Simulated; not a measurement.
Program: an electronic-structure code. Geometries: PBE0-D4/def2-TZVP. ΔE: electronic, gas phase. CBS: MP2 limit from def2 TZ/QZ plus the TZ coupled-cluster correction, frozen cores. Functionals use def2-TZVPP. Each species was taken in one conformer, which may not be the lowest.

`C[SiH2]C[SiH2]Cl` → `[SiH3]CC([SiH3])Cl`  (isomerisation)

(1) Is it downhill or uphill in electronic energy at CCSD(T)/CBS, and by how much? (An estimate is asked.)

(2) What do these levels give: r2SCAN-D4, ωB97X-V, ωB97M-V, PBE, PBE0, HF/def2-TZVPP, MP2/def2-TZVPP, CCSD(T)/def2-TZVPP, MP2/def2-QZVPP, SCS-MP2/def2-QZVPP, MP2/CBS(def2), CCSD/CBS(def2)? (An estimate is asked.)

Largest T1 diagnostic among the species: 0.011.

Answers

(1) Computed: Uphill: ΔE = +229.0 kJ/mol.

(2) The program gave: r2SCAN-D4 234.8, ωB97X-V 226.3, ωB97M-V 231.2, PBE 224.3, PBE0 232.2, HF/def2-TZVPP 240.1, MP2/def2-TZVPP 233.6, CCSD(T)/def2-TZVPP 226.1, MP2/def2-QZVPP 235.5, SCS-MP2/def2-QZVPP 230.4, MP2/CBS(def2) 236.5, CCSD/CBS(def2) 232.5 kJ/mol.

The D4 term adds −6.5 kJ/mol with B3LYP and −3.4 kJ/mol with PBE0; it sums over pairs of atoms, weighted by their polarisabilities, and B3LYP, whose exchange is more repulsive, gets the larger term. From PBE to PBE0 (25 % exact exchange), in def2-TZVPP and without D4, ΔE moves by +7.9 kJ/mol.

B3LYP here is the variant with VWN-RPA as its local correlation; programs differ in this.

Wall-clock times of runs on species here (14 atoms): PBE0-D4/def2-TZVPP single point (2 runs), 1.8 to 3.8 s each; wB97X-V/def2-TZVPP single point (2 runs), 2.8 to 4.1 s each; wB97M-V/def2-TZVPP single point (2 runs), 3.1 to 5.5 s each; PBE0-D4/def2-TZVP relaxation (2 runs), 16 to 20 s each. They ran on one NVIDIA H100 GPU, with 2 threads of AMD EPYC 7R13. The hosts and some GPUs were shared with other jobs. The program was a development build.
